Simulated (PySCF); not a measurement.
Highest occupied level (eV) of eight silicon and germanium compounds: PBE beside B3LYP, computed with PySCF for isolated molecules in the bases named; differences from unrounded values. The eight are the first of their class met in an unordered collection, after screening for sound electronic states; none was chosen by its value. Each molecule has one DFT geometry for both levels.

| molecule | basis | B3LYP | PBE | difference |
|---|---|---|---|---|
| C4H8Si2, SMILES [SiH3]C1=CC=C[SiH2]1 | def2-TZVP | -6.74 | -6.00 | 0.74 |
| C4H10OSi, SMILES CC1([SiH2]O)CC1 | def2-TZVP | -7.62 | -6.53 | 1.09 |
| CH5FOSi2, SMILES F[Si@H]1CO[SiH2]1 | def2-TZVP | -7.65 | -6.59 | 1.06 |
| CH3ClF2OSi, SMILES OC[Si](F)(F)Cl | def2-TZVP | -8.11 | -6.72 | 1.40 |
| CH3Cl2NSi2, SMILES Cl[Si]1(Cl)N=C[SiH2]1 | def2-TZVP | -7.10 | -5.99 | 1.11 |
| Si(F)(H)(SiH3)2 (FH₇Si₃), SMILES [SiH3][SiH](F)[SiH3] | def2-TZVP | -7.75 | -6.83 | 0.92 |
| Si(OMe)(SiH3) (CH₆OSi₂), SMILES [SiH3][Si]OC (connectivity only; charge and spin as stated), neutral, multiplicity 1 | def2-TZVP | -5.85 | -5.04 | 0.81 |
| Si(F)(Br)(NH2)2 (BrFH4N2Si), SMILES N[Si](N)(F)Br | def2-TZVP | -7.63 | -6.48 | 1.16 |

PBE lies below B3LYP in 0 and above it in 8 of the eight; the mean signed difference is 1.04 and the largest 1.40 eV.
